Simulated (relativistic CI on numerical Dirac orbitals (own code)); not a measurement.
# Sensitivity of the levels of Ts¹⁷⁺ to α and to the nuclear radius

Calculated at this level of theory: Dirac-Coulomb-Breit CI, separate exchange-only KLI orbitals for each configuration, derivatives by finite differences, unscaled Slater integrals, QED left out (own radial code, finite nucleus).

Configurations in the expansion (outside the closed core [Xe] 4f14 5d10): 5f¹⁴6s²6p⁶, 5f¹⁴6s²6p⁵6d, 5f¹⁴6s²6p⁵6f, 5f¹⁴6s6p⁶6d, 5f¹⁴6s²6p⁵7s, 5f¹³6s²6p⁶6d. Double excitations out of closed p, d and f shells are left out; levels of such configurations are missing from the list, as are those of other unlisted configurations, and high levels can miss mixing partners.

With x = (α/α₀)² − 1 an excitation energy changes as ω = ω₀ + qx; K = 2q/ω₀ is the relative enhancement. Terms are leading LS components, so labels can repeat. The field-shift factor is F = δν/δ⟨r²⟩ for the transition from the lowest level.

Lowest level 5f¹⁴6s²6p⁶ ¹S0.

```csv
Level,ω₀ (cm⁻¹),q (cm⁻¹),K,F (GHz/fm²)
5f¹⁴6s²6p⁵6d ³P°0,504794,27830,0.11,271
5f¹⁴6s²6p⁵6d ³P°1,521784,32580,0.125,280
5f¹⁴6s²6p⁵6d ³F°3,532949,28820,0.108,272
5f¹⁴6s²6p⁵6d ³D°2,536974,29010,0.108,276
5f¹⁴6s²6p⁵6d ³F°4,595124,93900,0.316,376
5f¹⁴6s²6p⁵6d ¹D°2,602827,92930,0.308,388
5f¹⁴6s²6p⁵6d ³D°3,621133,92790,0.299,381
5f¹⁴6s²6p⁵6d ¹P°1,681593,83880,0.246,467
5f¹⁴6s²6p⁵7s ³P°2,873482,-518900,-1.19,5970
5f¹⁴6s²6p⁵7s ¹P°1,887359,-486700,-1.1,5640
5f¹³6s²6p⁶6d ³P°2,1062850,-315600,-0.594,649
5f¹³6s²6p⁶6d ³H°5,1072219,-317800,-0.593,652
5f¹³6s²6p⁶6d ³F°3,1080634,-316700,-0.586,653
```

At this charge energies of transitions that change n are usually good to better than 1 %, and those within a shell (Δn = 0) to a few per cent.
